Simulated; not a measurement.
Molecular dynamics of FGeH$_{2}$

input.yaml

```yaml
crystal:
  periodic: [false, false, false]
  atoms:
    - { symbol: F, position_ang: [0.140832, -0.590178, 1.449142] }
    - { symbol: Ge, position_ang: [0.307041, -0.226191, -0.251851] }
    - { symbol: H, position_ang: [-1.078004, -0.521146, -0.88736] }
    - { symbol: H, position_ang: [0.685631, 1.277114, -0.33013] }
magnetization:
  spin_polarized: true
  initial_magnetization: 1
basis:
  gaussian: { orbitals: def2-SVP }
hamiltonian:
  xc: pbe0
  dispersion: d4
md:
  timestep: 0.25
  n_steps: 150
  ensemble: nvt_nose_hoover
  temperature: 1500.0
  initial_velocities: maxwell_boltzmann
  seed: 343198
  nose_hoover: { tau: 20.0, chain_length: 5 }
```

Launched with:

```bash
$ dft run input.yaml --threads 1 --pin off --max-ram 2048MiB --backend cpu --events-out ev --progress --plain --runs-dir out
```

It starts from a relaxed structure.

Output, in part (one step line in 2, the closing report, with atoms numbered from 0):

```
md step     0: t =     0.00 fs  T =  1500.0 K  F+E_penalty+E_count = -59248.04294686 eV  E_kin = 0.387780 eV  conserved = -59247.65516686 eV  (25 SCF iters)
md step     2: t =     0.50 fs  T =  1485.7 K  F+E_penalty+E_count = -59248.03924722 eV  E_kin = 0.384085 eV  conserved = -59247.65516233 eV  (25 SCF iters)
md step     4: t =     1.00 fs  T =  1446.4 K  F+E_penalty+E_count = -59248.02906740 eV  E_kin = 0.373924 eV  conserved = -59247.65514982 eV  (25 SCF iters)
md step     6: t =     1.50 fs  T =  1385.1 K  F+E_penalty+E_count = -59248.01317557 eV  E_kin = 0.358072 eV  conserved = -59247.65513200 eV  (25 SCF iters)
md step     8: t =     2.00 fs  T =  1306.1 K  F+E_penalty+E_count = -59247.99268414 eV  E_kin = 0.337657 eV  conserved = -59247.65511114 eV  (26 SCF iters)
md step    10: t =     2.50 fs  T =  1214.6 K  F+E_penalty+E_count = -59247.96890133 eV  E_kin = 0.313999 eV  conserved = -59247.65509051 eV  (25 SCF iters)
md step    12: t =     3.00 fs  T =  1115.9 K  F+E_penalty+E_count = -59247.94318631 eV  E_kin = 0.288473 eV  conserved = -59247.65507001 eV  (26 SCF iters)
md step    14: t =     3.50 fs  T =  1014.9 K  F+E_penalty+E_count = -59247.91683659 eV  E_kin = 0.262384 eV  conserved = -59247.65505219 eV  (25 SCF iters)
md step    16: t =     4.00 fs  T =   916.3 K  F+E_penalty+E_count = -59247.89099296 eV  E_kin = 0.236877 eV  conserved = -59247.65503757 eV  (26 SCF iters)
md step    18: t =     4.50 fs  T =   823.4 K  F+E_penalty+E_count = -59247.86657877 eV  E_kin = 0.212874 eV  conserved = -59247.65502697 eV  (25 SCF iters)
md step    20: t =     5.00 fs  T =   739.0 K  F+E_penalty+E_count = -59247.84426011 eV  E_kin = 0.191037 eV  conserved = -59247.65502067 eV  (26 SCF iters)
md step    22: t =     5.50 fs  T =   664.4 K  F+E_penalty+E_count = -59247.82442742 eV  E_kin = 0.171751 eV  conserved = -59247.65501866 eV  (24 SCF iters)
md step    24: t =     6.00 fs  T =   600.0 K  F+E_penalty+E_count = -59247.80719441 eV  E_kin = 0.155124 eV  conserved = -59247.65502080 eV  (26 SCF iters)
md step    26: t =     6.50 fs  T =   545.4 K  F+E_penalty+E_count = -59247.79241268 eV  E_kin = 0.141003 eV  conserved = -59247.65502637 eV  (25 SCF iters)
md step    28: t =     7.00 fs  T =   499.0 K  F+E_penalty+E_count = -59247.77970468 eV  E_kin = 0.129007 eV  conserved = -59247.65503501 eV  (26 SCF iters)
md step    30: t =     7.50 fs  T =   458.7 K  F+E_penalty+E_count = -59247.76851418 eV  E_kin = 0.118577 eV  conserved = -59247.65504540 eV  (25 SCF iters)
md step    32: t =     8.00 fs  T =   421.8 K  F+E_penalty+E_count = -59247.75817988 eV  E_kin = 0.109047 eV  conserved = -59247.65505512 eV  (25 SCF iters)
md step    34: t =     8.50 fs  T =   385.8 K  F+E_penalty+E_count = -59247.74803767 eV  E_kin = 0.099746 eV  conserved = -59247.65506406 eV  (25 SCF iters)
md step    36: t =     9.00 fs  T =   348.6 K  F+E_penalty+E_count = -59247.73753567 eV  E_kin = 0.090108 eV  conserved = -59247.65506914 eV  (26 SCF iters)
md step    38: t =     9.50 fs  T =   308.7 K  F+E_penalty+E_count = -59247.72637207 eV  E_kin = 0.079815 eV  conserved = -59247.65506799 eV  (26 SCF iters)
md step    40: t =    10.00 fs  T =   266.6 K  F+E_penalty+E_count = -59247.71462495 eV  E_kin = 0.068920 eV  conserved = -59247.65505971 eV  (25 SCF iters)
md step    42: t =    10.50 fs  T =   224.2 K  F+E_penalty+E_count = -59247.70284544 eV  E_kin = 0.057951 eV  conserved = -59247.65504338 eV  (28 SCF iters)
md step    44: t =    11.00 fs  T =   185.4 K  F+E_penalty+E_count = -59247.69208350 eV  E_kin = 0.047940 eV  conserved = -59247.65502037 eV  (25 SCF iters)
md step    46: t =    11.50 fs  T =   156.1 K  F+E_penalty+E_count = -59247.68380502 eV  E_kin = 0.040349 eV  conserved = -59247.65499407 eV  (26 SCF iters)
md step    48: t =    12.00 fs  T =   142.7 K  F+E_penalty+E_count = -59247.67968419 eV  E_kin = 0.036881 eV  conserved = -59247.65496953 eV  (24 SCF iters)
md step    50: t =    12.50 fs  T =   151.5 K  F+E_penalty+E_count = -59247.68128750 eV  E_kin = 0.039171 eV  conserved = -59247.65495281 eV  (21 SCF iters)
md step    52: t =    13.00 fs  T =   187.3 K  F+E_penalty+E_count = -59247.68970825 eV  E_kin = 0.048429 eV  conserved = -59247.65494894 eV  (21 SCF iters)
md step    54: t =    13.50 fs  T =   251.9 K  F+E_penalty+E_count = -59247.70524749 eV  E_kin = 0.065118 eV  conserved = -59247.65496053 eV  (21 SCF iters)
md step    56: t =    14.00 fs  T =   343.4 K  F+E_penalty+E_count = -59247.72724192 eV  E_kin = 0.088771 eV  conserved = -59247.65498661 eV  (24 SCF iters)
md step    58: t =    14.50 fs  T =   456.4 K  F+E_penalty+E_count = -59247.75410347 eV  E_kin = 0.118000 eV  conserved = -59247.65502254 eV  (24 SCF iters)
md step    60: t =    15.00 fs  T =   583.0 K  F+E_penalty+E_count = -59247.78356933 eV  E_kin = 0.150723 eV  conserved = -59247.65506184 eV  (25 SCF iters)
md step    62: t =    15.50 fs  T =   713.8 K  F+E_penalty+E_count = -59247.81309342 eV  E_kin = 0.184523 eV  conserved = -59247.65509745 eV  (25 SCF iters)
md step    64: t =    16.00 fs  T =   839.6 K  F+E_penalty+E_count = -59247.84027129 eV  E_kin = 0.217057 eV  conserved = -59247.65512388 eV  (25 SCF iters)
md step    66: t =    16.50 fs  T =   953.1 K  F+E_penalty+E_count = -59247.86319313 eV  E_kin = 0.246405 eV  conserved = -59247.65513790 eV  (28 SCF iters)
md step    68: t =    17.00 fs  T =  1049.4 K  F+E_penalty+E_count = -59247.88065951 eV  E_kin = 0.271297 eV  conserved = -59247.65513919 eV  (26 SCF iters)
md step    70: t =    17.50 fs  T =  1126.4 K  F+E_penalty+E_count = -59247.89224139 eV  E_kin = 0.291187 eV  conserved = -59247.65512927 eV  (26 SCF iters)
md step    72: t =    18.00 fs  T =  1184.5 K  F+E_penalty+E_count = -59247.89821114 eV  E_kin = 0.306214 eV  conserved = -59247.65511084 eV  (26 SCF iters)
md step    74: t =    18.50 fs  T =  1226.5 K  F+E_penalty+E_count = -59247.89938949 eV  E_kin = 0.317064 eV  conserved = -59247.65508837 eV  (25 SCF iters)
md step    76: t =    19.00 fs  T =  1256.4 K  F+E_penalty+E_count = -59247.89694859 eV  E_kin = 0.324797 eV  conserved = -59247.65506318 eV  (25 SCF iters)
md step    78: t =    19.50 fs  T =  1279.1 K  F+E_penalty+E_count = -59247.89222485 eV  E_kin = 0.330666 eV  conserved = -59247.65503919 eV  (26 SCF iters)
md step    80: t =    20.00 fs  T =  1299.5 K  F+E_penalty+E_count = -59247.88654349 eV  E_kin = 0.335954 eV  conserved = -59247.65501801 eV  (26 SCF iters)
md step    82: t =    20.50 fs  T =  1322.3 K  F+E_penalty+E_count = -59247.88108480 eV  E_kin = 0.341836 eV  conserved = -59247.65500133 eV  (26 SCF iters)
md step    84: t =    21.00 fs  T =  1351.1 K  F+E_penalty+E_count = -59247.87678146 eV  E_kin = 0.349274 eV  conserved = -59247.65498999 eV  (26 SCF iters)
md step    86: t =    21.50 fs  T =  1388.4 K  F+E_penalty+E_count = -59247.87424818 eV  E_kin = 0.358941 eV  conserved = -59247.65498448 eV  (25 SCF iters)
md step    88: t =    22.00 fs  T =  1435.7 K  F+E_penalty+E_count = -59247.87373570 eV  E_kin = 0.371159 eV  conserved = -59247.65498512 eV  (28 SCF iters)
md step    90: t =    22.50 fs  T =  1492.6 K  F+E_penalty+E_count = -59247.87510408 eV  E_kin = 0.385862 eV  conserved = -59247.65499194 eV  (25 SCF iters)
md step    92: t =    23.00 fs  T =  1557.2 K  F+E_penalty+E_count = -59247.87781257 eV  E_kin = 0.402570 eV  conserved = -59247.65500417 eV  (25 SCF iters)
md step    94: t =    23.50 fs  T =  1626.1 K  F+E_penalty+E_count = -59247.88093010 eV  E_kin = 0.420383 eV  conserved = -59247.65502142 eV  (26 SCF iters)
md step    96: t =    24.00 fs  T =  1694.2 K  F+E_penalty+E_count = -59247.88316762 eV  E_kin = 0.437997 eV  conserved = -59247.65504235 eV  (26 SCF iters)
md step    98: t =    24.50 fs  T =  1755.2 K  F+E_penalty+E_count = -59247.88294730 eV  E_kin = 0.453761 eV  conserved = -59247.65506543 eV  (25 SCF iters)
md step   100: t =    25.00 fs  T =  1801.7 K  F+E_penalty+E_count = -59247.87851588 eV  E_kin = 0.465785 eV  conserved = -59247.65508712 eV  (27 SCF iters)
md step   102: t =    25.50 fs  T =  1826.2 K  F+E_penalty+E_count = -59247.86812299 eV  E_kin = 0.472111 eV  conserved = -59247.65510522 eV  (26 SCF iters)
md step   104: t =    26.00 fs  T =  1821.8 K  F+E_penalty+E_count = -59247.85025455 eV  E_kin = 0.470964 eV  conserved = -59247.65511468 eV  (28 SCF iters)
md step   106: t =    26.50 fs  T =  1783.4 K  F+E_penalty+E_count = -59247.82392521 eV  E_kin = 0.461056 eV  conserved = -59247.65511061 eV  (29 SCF iters)
md step   108: t =    27.00 fs  T =  1709.4 K  F+E_penalty+E_count = -59247.78898353 eV  E_kin = 0.441921 eV  conserved = -59247.65508955 eV  (28 SCF iters)
md step   110: t =    27.50 fs  T =  1602.2 K  F+E_penalty+E_count = -59247.74636106 eV  E_kin = 0.414195 eV  conserved = -59247.65505026 eV  (26 SCF iters)
md step   112: t =    28.00 fs  T =  1469.0 K  F+E_penalty+E_count = -59247.69817320 eV  E_kin = 0.379755 eV  conserved = -59247.65499523 eV  (29 SCF iters)
md step   114: t =    28.50 fs  T =  1321.4 K  F+E_penalty+E_count = -59247.64757717 eV  E_kin = 0.341604 eV  conserved = -59247.65493179 eV  (25 SCF iters)
md step   116: t =    29.00 fs  T =  1173.9 K  F+E_penalty+E_count = -59247.59833971 eV  E_kin = 0.303469 eV  conserved = -59247.65487098 eV  (25 SCF iters)
md step   118: t =    29.50 fs  T =  1041.1 K  F+E_penalty+E_count = -59247.55416573 eV  E_kin = 0.269134 eV  conserved = -59247.65482489 eV  (25 SCF iters)
md step   120: t =    30.00 fs  T =   934.9 K  F+E_penalty+E_count = -59247.51795188 eV  E_kin = 0.241685 eV  conserved = -59247.65480239 eV  (25 SCF iters)
md step   122: t =    30.50 fs  T =   862.2 K  F+E_penalty+E_count = -59247.49119924 eV  E_kin = 0.222896 eV  conserved = -59247.65480632 eV  (26 SCF iters)
md step   124: t =    31.00 fs  T =   823.7 K  F+E_penalty+E_count = -59247.47378477 eV  E_kin = 0.212947 eV  conserved = -59247.65483220 eV  (26 SCF iters)
md step   126: t =    31.50 fs  T =   814.6 K  F+E_penalty+E_count = -59247.46416270 eV  E_kin = 0.210580 eV  conserved = -59247.65487054 eV  (26 SCF iters)
md step   128: t =    32.00 fs  T =   826.2 K  F+E_penalty+E_count = -59247.45989973 eV  E_kin = 0.213583 eV  conserved = -59247.65490997 eV  (26 SCF iters)
md step   130: t =    32.50 fs  T =   848.8 K  F+E_penalty+E_count = -59247.45834238 eV  E_kin = 0.219437 eV  conserved = -59247.65494112 eV  (27 SCF iters)
md step   132: t =    33.00 fs  T =   873.8 K  F+E_penalty+E_count = -59247.45720581 eV  E_kin = 0.225898 eV  conserved = -59247.65495864 eV  (29 SCF iters)
md step   134: t =    33.50 fs  T =   895.1 K  F+E_penalty+E_count = -59247.45495247 eV  E_kin = 0.231398 eV  conserved = -59247.65496128 eV  (29 SCF iters)
md step   136: t =    34.00 fs  T =   909.8 K  F+E_penalty+E_count = -59247.45093077 eV  E_kin = 0.235211 eV  conserved = -59247.65495079 eV  (29 SCF iters)
md step   138: t =    34.50 fs  T =   918.4 K  F+E_penalty+E_count = -59247.44531904 eV  E_kin = 0.237433 eV  conserved = -59247.65493049 eV  (29 SCF iters)
md step   140: t =    35.00 fs  T =   923.8 K  F+E_penalty+E_count = -59247.43895142 eV  E_kin = 0.238831 eV  conserved = -59247.65490551 eV  (27 SCF iters)
md step   142: t =    35.50 fs  T =   930.8 K  F+E_penalty+E_count = -59247.43309236 eV  E_kin = 0.240639 eV  conserved = -59247.65487794 eV  (27 SCF iters)
md step   144: t =    36.00 fs  T =   945.2 K  F+E_penalty+E_count = -59247.42922221 eV  E_kin = 0.244352 eV  conserved = -59247.65485126 eV  (27 SCF iters)
md step   146: t =    36.50 fs  T =   973.0 K  F+E_penalty+E_count = -59247.42884697 eV  E_kin = 0.251534 eV  conserved = -59247.65482855 eV  (27 SCF iters)
md step   148: t =    37.00 fs  T =  1019.9 K  F+E_penalty+E_count = -59247.43334663 eV  E_kin = 0.263662 eV  conserved = -59247.65480949 eV  (26 SCF iters)
md step   150: t =    37.50 fs  T =  1090.8 K  F+E_penalty+E_count = -59247.44386832 eV  E_kin = 0.282004 eV  conserved = -59247.65479603 eV  (28 SCF iters)
Total energy: -59247.44388902 eV, -2177.3034035617 hartree
Atom 0 at     0.152343    -0.560663     1.363612 Å, force    -0.181007    -1.481967     4.054905 eV/Å
Atom 1 at     0.305101    -0.233662    -0.238651 Å, force    -0.194490     2.163160    -2.778163 eV/Å
Atom 2 at    -1.210577    -0.623638    -0.686588 Å, force     0.800375     0.440748    -0.190013 eV/Å
Atom 3 at     0.741043     1.361650     0.130000 Å, force    -0.424879    -1.121941    -1.086729 eV/Å
Dipole moment:     0.052437     0.006731    -0.370303 e Å
```

The run went to its last step. The conserved energy stayed within 0.093 meV per atom of its start (net change 0.093 meV per atom), so the integration is sound. The mean temperature of the second half is 16 % below the set value. A run of 0.037 ps of so small a system gives no equilibrium averages.

The same pairs are bonded in the first frame and the last. Pairs count as bonded within 1.25 times the sum of covalent radii (0.12 Å more for H–H).

Last frame:

```xyz
4
Properties=species:S:1:pos:R:3
F 0.152 -0.561 1.364
Ge 0.305 -0.234 -0.239
H -1.211 -0.624 -0.687
H 0.741 1.362 0.130
```

Run time: 7.8 min on 1 thread of Arm Neoverse N1, on a shared host, peak memory 0.14 GiB.
